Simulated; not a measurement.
input.yaml

```yaml
crystal:
  periodic: [false, false, false]
  atoms:
    - { symbol: Sn, position_ang: [0.0, 0.0, 0.0] }
    - { symbol: O, position_ang: [0.0, 0.0, 2.31] }
    - { symbol: H, position_ang: [-0.9095, -0.2814, 2.6471] }
    - { symbol: Cl, position_ang: [2.2726, 0.0, -0.8025] }
    - { symbol: Cl, position_ang: [-1.1351, 1.9666, -0.8025] }
    - { symbol: H, position_ang: [-0.8195, -1.4198, -0.5794] }
    - { symbol: P, position_ang: [1.4475, 2.1829, 0.8703] }
    - { symbol: H, position_ang: [2.5398, 1.7418, 1.6632] }
    - { symbol: H, position_ang: [1.9378, 2.9039, -0.2505] }
    - { symbol: H, position_ang: [0.7351, 1.1086, 2.0913] }
basis:
  gaussian: { orbitals: def2-SVP }
hamiltonian:
  xc: pbe0
relax:
  f_tol: 0.15
  max_steps: 25
  restrain:
    - { distance: [0, 6], at: 3.66, k: 30.0 }
    - { distance: [9, 1], at: 2.21, k: 30.0 }
    - { distance: [0, 1], at: 1.96, k: 30.0 }
    - { distance: [9, 6], at: 1.42, k: 30.0 }
output:
  orbitals: {}
```

Run as:

```bash
$ dft run input.yaml --threads 4 --pin off --max-ram 5120MiB --backend cpu --events-out ev --progress --plain --runs-dir out
```

Hardware: 4 threads of AMD EPYC 9R45 96-Core Processor (Zen 5), with other jobs on the host.

Question: Roughly how long does this run take, and how much memory?

Answer: 19 s, with a peak of 0.36 GiB, for 18 ionic steps.
